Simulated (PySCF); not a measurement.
PySCF was given this input:
```python
from pyscf import gto, scf, mcscf
import numpy

mol = gto.M(
    atom='''
Se    0.44777387    0.67555759    0.61423992
N     2.11799231    0.32882371   -0.05355650
H     2.22080366    0.57567365   -1.03172447
H     2.42204319   -0.62756101    0.09250373
Se   -0.99193772   -0.68766937   -0.58469030
H    -0.96722179   -1.83807801    0.30942890
''',
    basis='sto-3g',
    verbose=4,
)

mf = scf.RHF(mol)
mf.kernel()
mc = mcscf.CASSCF(mf, 3, 4)
mc.kernel()
occ = numpy.linalg.eigvalsh(mc.fcisolver.make_rdm1(mc.ci, mc.ncas, mc.nelecas))[::-1]
ss = mc.fcisolver.spin_square(mc.ci, mc.ncas, mc.nelecas)[0]
print('natural occupations', occ.round(4), ' <S^2>', round(ss, 4))
```

Q: What SCF-reference HOMO energy does CASSCF(4,3)/STO-3G (PySCF) give?

A: -7.55 eV

Q: Predict the SCF-reference HOMO-LUMO gap from CASSCF(4,3)/STO-3G.

A: 14.22 eV

Q: Estimate the nuclear repulsion energy that CASSCF(4,3)/STO-3G returns for this input.

A: 423.3818 Eh

Q: What number of basis functions does CASSCF(4,3)/STO-3G give?

A: 44

Q: Estimate the total energy that CASSCF(4,3)/STO-3G returns for this input.

A: -4802.5988 Eh
